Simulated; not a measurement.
Reactions of CH₄O₂Zn (`C[O][Zn][OH]`).

Program: an electronic-structure code. Geometries: PBE0-D4/def2-TZVP. ΔE: electronic, gas phase. CCSD(T)/CBS is the MP2 limit (def2-TZVPP, def2-QZVPP) plus CCSD(T) − MP2 in def2-TZVPP, frozen cores. This one scheme is used for every species, atoms too. Functionals use def2-TZVPP. Open shells (•) are unrestricted, without spin–orbit coupling. Spin–orbit coupling would lower the free atoms: a little for C, O. For Se outer-core shells are correlated without core-valence functions, so the limit isn't a true one: a few kJ/mol of doubt a bond, and 10 to 20 or more in all where bonds break to atoms. Scalar relativity is left out up to krypton. Each species was taken in one conformer, which may not be the lowest.

| reaction | LDA (SPW92) (eV) | PBE0-D4 (eV) | revPBE-D4 (eV) | MP2/CBS(def2) (eV) | CCSD(T)/CBS(def2) (eV) |
| --- | --- | --- | --- | --- | --- |
| `C[O][Zn][OH]` + H₂Se → `[OH][Zn][SeH]` + CH₃OH | -0.86 | -0.97 | -0.87 | -0.95 | -0.93 |
| `C[O][Zn][OH]` + `O[SiH3]` → `[OH][Zn][O][SiH3]` + CH₃OH | -0.24 | -0.31 | -0.25 | -0.34 | -0.35 |
| `C[O][Zn][OH]` + HCl → `C[O][Zn][Cl]` + H₂O | -0.88 | -1.03 | -0.92 | -1.01 | -1.02 |
| `C[O][Zn][OH]` + CH₃OH → `C[O][Zn][O]C` + H₂O | 0.10 | 0.09 | 0.08 | 0.09 | 0.08 |
| `C[O][Zn][OH]` → C• + 4 H• + 2 O• + Zn (atom) | 32.36 | 27.45 | 27.34 | 28.68 | 27.81 |

Largest T1 diagnostic: 0.017, for Zn (atom).

Wall-clock times of runs on species here (2 to 11 atoms): revPBE-D4/def2-TZVPP single point (10 runs), 0.2 to 2.4 s each; PBE0-D4/def2-TZVP vibrational analysis (10 runs), 0.8 s to 3 min each. They ran on 2 to 4 threads of various AMD EPYC and Arm Neoverse processors (where recorded). Some hosts were shared with other jobs. The program was a development build.
